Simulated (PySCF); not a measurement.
Spectra and structures to be paired. Computed, not measured: TDDFT PBE0/def2-SVPD, vertical, gas phase, core orbitals frozen in the response (PySCF). Geometries: PBE0-D3(BJ)/def2-SVP; one conformer of each isolated species. Triplets are in the Tamm–Dancoff approximation. Relativistic effects are left out although some hold elements past zinc.

A. `C1C[SiH2]N[SiH2]1`
B. `[CH3][Ge]([CH3])([CH3])[CH3]`
C. `CCC[CH2][GeH3]`
D. `CC1=CC=CC1(C)C`

Lowest singlet levels (six at most, fewer where fewer were computed) with oscillator strengths:

1. 7.54 eV (f 0.003); 8.08 eV (f 0.167); 8.15 eV (f 0.019); 8.27 eV (f 0.051); 8.41 eV (f 0.042); 8.46 eV (f 0.034); T1 7.25 eV
2. 7.46 eV (f 0.190 summed over 3 states); 8.49 eV (f 0.158 summed over 3 states); 8.51 eV (f 0.002); 8.54 eV (f 0.000 summed over 3 states); T1 7.30 eV
3. 4.85 eV (f 0.091); 5.69 eV (f 0.003); 6.38 eV (f 0.002); 6.49 eV (f 0.003); 6.55 eV (f 0.003); 6.89 eV (f 0.002)
4. 6.12 eV (f 0.006); 6.51 eV (f 0.015); 6.92 eV (f 0.002); 7.32 eV (f 0.009); 7.40 eV (f 0.013); 7.48 eV (f 0.016); T1 5.80 eV

**Question.** Which spectrum belongs to which structure?

**Answer.** 1 = C, 2 = B, 3 = D, 4 = A.
- A: S1 at 6.12 eV, HOMO→LUMO (98%); Löwdin shares by element: HOMO nitrogen 50%, silicon 22%, hydrogen 7% or more (atoms not listed hold the other 21%); LUMO silicon 43%, hydrogen 14% or more, nitrogen 10% (atoms not listed hold the other 33%); HOMO -7.21 and LUMO 0.29 eV; point group C2.
- B: S1 at 7.46 eV, HOMO-2/HOMO-1/HOMO→LUMO (98%); Löwdin shares by element: HOMO (one of a set within 0.03 eV) carbon 55% or more, germanium 20% (atoms not listed hold the other 25%); LUMO germanium 23%, carbon 23% or more (atoms not listed hold the other 54%); HOMO -8.12 and LUMO 0.42 eV; point group Td, 3 of its 10 listed states under f = 0.0005.
- C: S1 at 7.54 eV, HOMO→LUMO (96%); Löwdin shares by element: HOMO carbon 44% or more, germanium 22%, hydrogen 8% or more (atoms not listed hold the other 26%); LUMO germanium 39%, hydrogen 16% or more, carbon 7% or more (atoms not listed hold the other 38%); HOMO -8.21 and LUMO 0.45 eV.
- D: S1 at 4.85 eV, HOMO→LUMO (98%); Löwdin shares by element: HOMO carbon 81% or more (atoms not listed hold the other 19%); LUMO carbon 72% or more (atoms not listed hold the other 28%); HOMO -6.01 and LUMO -0.45 eV; point group Cs.
B and C have S1 within 0.09 eV of each other; their strongest listed levels stand at 7.46 eV (f 0.190) and 8.08 eV (f 0.167).

A slash joins orbitals within 0.01 eV of each other, whose weights are summed (≥ marks a lower bound).

Run times: 4 timed runs behind this (TDDFT PBE0/def2-SVPD; inputs of 14 to 20 atoms) needed 65 s to 2.7 min of wall time each, on one thread of Arm Neoverse V2 (where recorded). Some hosts were shared with other jobs, which can slow a run.
